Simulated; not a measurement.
Species: Mo2+. Configuration: [Ar] 3d10 4s2 4p5 4d4 4f1 (not the ground configuration).

Method: scalar-relativistic Kohn-Sham, r2SCAN, spin-polarised, spherical densities, finite nucleus; open shells are filled with parallel spins first (spin-orbit coupling, left out, can overturn this in heavy ions); meta-GGA in the generalised Kohn-Sham scheme; Fermi nuclear charge, rms radius 4.4091 fm; computed with a radial shooting solver on a logarithmic mesh with Libxc functionals.

Energy parts (Ry):
total: -8092.97429
kinetic: 8344.90424
electron-nucleus: -19422.08136
Hartree: 3230.51992
exchange-correlation: -246.31709

Orbitals (lengths in bohr, moments of r in powers of bohr; <r^-3> diverges for s and p1/2; r(90%) holds 90 % of the orbital's charge):
\begin{tabular}{lrrrrrr}
orbital & occ. & eigenvalue (Ry) & <r^-3> & r(90%) & <r^4> & <r^2> \\ \hline
1s up & 1 & -1462.356 & - & 0.0630 & 7.224e-06 & 0.001670 \\
1s down & 1 & -1462.338 & - & 0.0630 & 7.224e-06 & 0.001670 \\
2s up & 1 & -209.3266 & - & 0.237 & 0.001335 & 0.02783 \\
2s down & 1 & -209.2626 & - & 0.237 & 0.001334 & 0.02782 \\
2p up & 3 & -187.1810 & 2552 & 0.218 & 0.0009592 & 0.02193 \\
2p down & 3 & -187.1234 & 2553 & 0.218 & 0.0009586 & 0.02192 \\
3s up & 1 & -37.81900 & - & 0.631 & 0.06803 & 0.2095 \\
3s down & 1 & -37.78604 & - & 0.631 & 0.06790 & 0.2095 \\
3p up & 3 & -30.49414 & 426.5 & 0.649 & 0.07544 & 0.2149 \\
3p down & 3 & -30.45102 & 425.5 & 0.649 & 0.07511 & 0.2148 \\
3d up & 5 & -18.61854 & 56.36 & 0.663 & 0.08346 & 0.2072 \\
3d down & 5 & -18.54903 & 56.32 & 0.662 & 0.08244 & 0.2066 \\
4s up & 1 & -7.04981 & - & 1.59 & 2.777 & 1.365 \\
4s down & 1 & -6.65747 & - & 1.59 & 2.730 & 1.350 \\
4p up & 3 & -5.06026 & 61.91 & 1.78 & 4.267 & 1.663 \\
4p down & 2 & -4.64391 & 63.81 & 1.77 & 4.210 & 1.645 \\
4d up & 4 & -2.20303 & 5.221 & 2.41 & 14.39 & 2.881 \\
4d down & 0 & -1.75210 & 5.330 & 2.46 & 16.02 & 2.966 \\
4f up & 1 & -0.46853 & 0.03255 & 7.79 & 1479 & 30.31 \\
\end{tabular}

The highest occupied level is 4f up at -6.375 eV. The configuration is held as typed, so some empty levels lie below it. The density falls to 0.001 e/bohr^3 at r = 4.18 bohr. The spin density at the nucleus is -3.730 e/bohr^3 (1s -0.666, 2s -1.225, 3s 1.943, 4s -3.783).

Timing: the calculation behind this took 0.24 s on one thread (processor not recorded).
